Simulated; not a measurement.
A trace of molecular dynamics of C2H8BN3 (14 atoms, charge 0, multiplicity 1).

The calculation used UKS PBE-D4/STO-3G.

| Quantity | Value |
| --- | --- |
| ensemble | NVE (Milne-controlled integrator) |
| starting velocities drawn for | 1000 K |
| seed | 130726 |

| time (fs) | T (K) | potential energy less start (eV) | conserved less start (meV/atom) |
| --- | --- | --- | --- |
| 0.0 | 1000 | 0.000 | 0.00 |
| 5.0 | 2209 | 0.073 | 139.10 |
| 10.0 | 1680 | 1.555 | 186.41 |
| 15.0 | 83128 | 12.323 | 9979.50 |
| 20.0 | 61620 | 13.426 | 7675.31 |
| 25.0 | 17448 | 19.182 | 3192.48 |
| 30.0 | 107540 | 21.023 | 13305.66 |
| 35.0 | 187437 | 26.749 | 22566.81 |
| 40.0 | 282103 | 29.200 | 33230.37 |
| 45.0 | 179997 | 28.284 | 21852.13 |
| 50.0 | 202901 | 27.674 | 24346.23 |
| 55.0 | 248259 | 34.943 | 29890.82 |
| 60.0 | 206491 | 47.714 | 26175.39 |
| 65.0 | 303015 | 40.902 | 36383.08 |
| 70.0 | 478559 | 38.161 | 55636.54 |
| 75.0 | 399753 | 42.330 | 47203.14 |
| 80.0 | 273236 | 45.423 | 33406.64 |
| 85.0 | 474383 | 44.074 | 55596.29 |
| 90.0 | 429898 | 49.027 | 51021.35 |
| 95.0 | 264079 | 47.383 | 32532.11 |
| 100.0 | 480453 | 47.942 | 56545.11 |

Question: Can this run be trusted? Judge the integration.

Answer: The conserved energy changed by up to 66000 meV per atom, so the integration failed: the time step of 2.5 fs is too long for the fastest motions that this run met, and the later frames carry no physical meaning.

The run took 86 s on 1 thread of AMD EPYC 9R45 96-Core Processor (Zen 5), with other jobs on the host, peak memory 0.16 GiB.
